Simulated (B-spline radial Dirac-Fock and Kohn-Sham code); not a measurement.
## K-line shifts caused by a second vacancy in Rn²⁺

System: the Rn²⁺ ion in the configuration [Xe] 4f14 5d10 6s2 6p4.

The computed values come from a B-spline atomic structure program: relaxed Dirac-Fock hole states (ΔSCF) with Breit and QED corrections and a finite nucleus. Each two-hole energy is an average over J within one jj subconfiguration, not an observable level; in light atoms, where LS coupling holds, the j-resolved values are not observed lines, and for a K spectator the Kα1 hypersatellite is nearly forbidden. No correlation.

Lines without a spectator: Kα2 (K-L2) 81061.7 eV, Kα1 (K-L3) 83780.6 eV, Kβ3 (K-M2) 94234.2 eV, Kβ1 (K-M3) 94855.1 eV. Shifts in eV with one spectator hole (a dash: not computed, or left out as unreliable):

```csv
spectator hole,Kα2,Kα1,Kβ3,Kβ1
K (1s),+1245.9,+1378.7,+1624.4,+1656.0
L2 (2p1/2),+169.6,+239.6,–,+427.5
L3 (2p3/2),+106.9,+125.4,+285.7,–
M2 (3p1/2),–,+40.0,+70.8,+84.6
M3 (3p3/2),+17.42,–,+52.9,+55.0
M4 (3d3/2),+5.28,+2.29,–,–
M5 (3d5/2),-0.89,+4.22,–,–
```
